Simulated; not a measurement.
Sb4+, configuration [Kr] 4d10 5s1. All-electron calculation, Dirac Kohn-Sham, PBE, spin-unpolarised, spherical densities, finite nucleus; Fermi nuclear charge, rms radius 4.6802 fm. Program: a radial shooting solver on a logarithmic mesh with Libxc functionals.

Normalised radial functions P(r) = r R(r) (large component), r in bohr:

```
   r/bohr * 3d5/2 (the largest magnitude, 1.82, reaches the edge; | marks zero)
 0.002582 *
 0.003417 *
 0.004521 *
 0.005981 *
 0.007851 *
  0.01039 *
  0.01374 *
  0.01804 |*
  0.02387 |*
  0.03158 | *
  0.04146 |   *
  0.05485 |       *
  0.07258 |              *
  0.09603 |                       *
    0.126 |                                   *
   0.1668 |                                              *
   0.2207 |                                                      *
   0.2896 |                                                     *
   0.3832 |                                          *
   0.5071 |                          *
   0.6656 |           *
   0.8806 |   *
    1.165 |*
    1.542 *
    2.024 *
    2.677 *
    3.543 *
     4.65 *
    6.153 *
```

3d5/2: eigenvalue -554.61 eV, 0 radial nodes, <r> = 0.307 bohr, 90 % of the charge inside 0.483 bohr.

The calculation behind this took 0.2 s on one thread (processor not recorded).
